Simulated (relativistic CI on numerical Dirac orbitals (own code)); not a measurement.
One change at a time: Lr III

Base calculation: Dirac-Coulomb-Breit CI, separate exchange-only KLI orbitals for each configuration, model QED (radiative potential, 1s self-energy scaled to tabulated hydrogen-like ionisation energies), valence Slater integrals scaled by 0.85, P86 correlation energy added to each configuration.

Configuration list (outside the closed core [Rn]): 5f14 7s, 5f14 6d, 5f14 7p, 5f14 7d, 5f14 7f, 5f14 8s, 5f13 7s2, 5f13 7s 6d, 5f14 8p, 5f14 6f, 5f14 9s, 5f14 8d, 5f14 9p. Double excitations out of closed p, d and f shells are left out; levels of such configurations are missing from the list, as are those of other unlisted configurations, and high levels can miss mixing partners.

Variants: (1) valence Slater integrals scaled by 0.75; (2) Slater integrals left unscaled; (3) configuration mixing switched off. Shifts of the energy above 5f14 7s 2S_1/2, in cm⁻¹, for the lowest level and the first level of each name with at least 55 % of one term (blank where a level changes its place among those of its configuration and J or its character, or is not in the variant):

```csv
Level,Base,Δ(1),Δ(2),Δ(3)
5f14 7s 2S_1/2,0.0,0.0,0.0,0.0
5f14 6d 2D_3/2,15599.8,0.0,0.0,+8.1
5f14 6d 2D_5/2,19748.2,0.0,0.0,-24.6
5f14 7p 2P°_1/2,38333.7,+256.3,-423.9,+1300.4
5f14 7p 2P°_3/2,52860.6,+161.3,-264.2,+798.2
5f13 7s 6d 4P°_5/2,80269.4,+1289.2,-1951.2,-25.8
5f13 7s 6d 2H°_9/2,84919.9,+668.8,-1008.8,-25.9
5f13 7s 6d 4H°_11/2,85919.0,+643.3,-984.1,-25.9
5f13 7s2 2F°_7/2,85995.1,+129.3,-203.9,+496.0
5f14 8s 2S_1/2,86610.6,0.0,0.0,-42.1
5f13 7s 6d 4H°_13/2,89099.3,+688.3,-1032.4,-25.9
5f13 7s 6d 2D°_3/2,91712.8,+402.5,-615.4,-28.1
5f13 7s 6d 4G°_11/2,94706.1,-5.3,+7.2,-25.9
5f14 7d 2D_3/2,95193.1,0.0,0.0,-48.5
```

Correlation outside the listed configurations is missing or only estimated: errors of thousands of cm⁻¹ between configurations and terms are usual at this charge. Rates and lifetimes follow the computed energies and can be off by large factors. The fine structure of a lone outer electron comes out too small, for d and f at times inverted, and misplaced configurations move strength between like terms.

Ionisation energy from the two ground configurations alone: base 21.15 eV. The NIST ASD value (theoretical) is 21.8 eV. The gap of more than 2 % comes from missing correlation, or from a tabulated value that is itself an estimate.

LS names give the leading component of a level, which can be under half, so a name can repeat, a term be missing and a line seem to break the LS rules.

Timing: 4 timed runs behind this took 3.6 s of wall time each, on one thread of Intel Xeon Platinum 8488C (Sapphire Rapids). The hosts were shared with other jobs, which can slow a run.
